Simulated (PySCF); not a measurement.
# Mayer bond orders and bond lengths

Compound: C2H13FSi5.
Atom-mapped SMILES: `[CH3:1][CH2:2][Si@@H:3]1[SiH2:4][SiH2:5][SiH2:6][Si@@H:7]1[F:8]` (hydrogens: H9, H10, H11 on C1; H12, H13 on C2; H14 on Si3; H15, H16 on Si4; H17, H18 on Si5; H19, H20 on Si6; H21 on Si7)

Structure used (GFN2-xTB), in Å, numbered top down from 1:
```
atom  x, y, z in Å
C1     3.0909   -0.8796    0.7006
C2     2.3215    0.2924    0.1043
Si3    0.6797   -0.2437   -0.7168
Si4   -0.5654    1.6005   -1.4603
Si5   -2.7212    1.4134   -0.5672
Si6   -2.8684   -0.6277    0.5654
Si7   -0.6826   -1.4044    0.7984
F8    -0.2095   -0.8960    2.2782
H9     2.5097   -1.3540    1.4887
H10    4.0366   -0.5497    1.1290
H11    3.3054   -1.6270   -0.0610
H12    2.1092    1.0138    0.8956
H13    2.9542    0.8080   -0.6214
H14    1.0659   -1.1390   -1.8281
H15    0.0628    2.8785   -1.0972
H16   -0.6109    1.6534   -2.9274
H17   -3.0235    2.5373    0.3294
H18   -3.7512    1.5292   -1.6078
H19   -3.5999   -0.5436    1.8345
H20   -3.6412   -1.6033   -0.2186
H21   -0.4710   -2.8418    0.9813
```

Bond orders from the PBE0/pcSseg-1 density (PySCF). Geometry: GFN2-xTB, one conformer, isolated molecule.

Question: How far do the computed orders between heavy atoms stray from the drawn ones?

Answer: The largest departure is 0.161, at Si7–F8 (drawn single, 0.839). Drawn single, order below 0.88: Si3–Si4 (0.862), Si4–Si5 (0.853), Si5–Si6 (0.857), Si6–Si7 (0.871), Si7–F8 (0.839) and Si7–Si3 (0.856).

Question: Set the Mayer orders of the bonds between heavy atoms beside their lengths.

Answer: 
```
   bond  drawn as  length (Å)  Mayer order
  C1–C2    single       1.524        1.052
 C2–Si3    single       1.912        0.917
Si3–Si4    single       2.346        0.862
Si4–Si5    single       2.341        0.853
Si5–Si6    single       2.339        0.857
Si6–Si7    single       2.331        0.871
 Si7–F8    single       1.635        0.839
Si7–Si3    single       2.345        0.856
```

Question: And the bonds to hydrogen?

Answer: C–H: 0.94 to 0.97 (5 bonds); H–Si: 0.91 to 0.94 (8 bonds).

Question: Sum the orders of all bonds at each heavy atom with more than one neighbour and set the sums beside the valence in the SMILES.

Answer: C1 3.941 (drawn 4), C2 3.857 (drawn 4), Si3 3.561 (drawn 4), Si4 3.586 (drawn 4), Si5 3.575 (drawn 4), Si6 3.577 (drawn 4), Si7 3.485 (drawn 4). Orders between atoms that aren't bonded are not in these sums.

For a closed shell the Mayer order of atoms A and B is Σ (PS)μν (PS)νμ over the basis functions μ on A and ν on B, with P the density and S the overlap matrix.

The run behind these numbers computed NMR shieldings as well. The run took 66 s wall on one thread, Arm Neoverse V1 (aarch64), on a shared host, and the process peaked at 1.1 GiB of memory.
